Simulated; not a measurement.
Results of a calculation; reference values are marked as such.
Problem. These are the eigenvalues of the occupied orbitals of an atom or ion with whole-number occupations (hartree). Code: a radial shooting solver on a logarithmic mesh with Libxc functionals. Model: Dirac Kohn-Sham, PBE, spin-unpolarised, spherical densities, finite nucleus; Fermi nuclear charge, rms radius of each element as measured or else 0.836 A^(1/3) + 0.57 fm.

1s1/2: -5774.993
2s1/2: -1133.674
2p1/2: -1100.260
2p3/2: -835.9686
3s1/2: -297.5812
3p1/2: -281.7228
3p3/2: -218.9156
3d3/2: -194.0372
3d5/2: -182.3697
4s1/2: -81.69769
4p1/2: -74.17006
4p3/2: -56.82374
4d3/2: -45.00616
4d5/2: -42.00455
4f5/2: -26.43627
4f7/2: -25.58347
5s1/2: -19.99014
5p1/2: -16.78998
5p3/2: -12.14473
5d3/2: -7.47046
5d5/2: -6.79140
6s1/2: -3.64929
6p1/2: -2.63659
6p3/2: -1.84549
5f5/2: -1.54530
5f7/2: -1.43296
7s1/2: -0.77768
6d3/2: -0.76253
6d5/2: -0.70661

Which element is it, and in what charge state? The configuration may be excited. Open shells, if any, are shared by 2j + 1.

Solution. Z = 104, rutherfordium, charge +2: Rf2+ in [Xe] 4f14 5d10 5f14 6s1 6p6 7s2 6d1. The list shows which subshells hold electrons but not how many an open one holds; the 1s level, -5775 hartree, gives Z - s = 107.5 by -(Z - s)^2/2, which with screening and relativity narrows Z to a few neighbours, and the depths of the outer levels then fix element, charge and occupations together.

Cost: the calculation behind this took 0.26 s of wall time on one thread (processor not recorded).
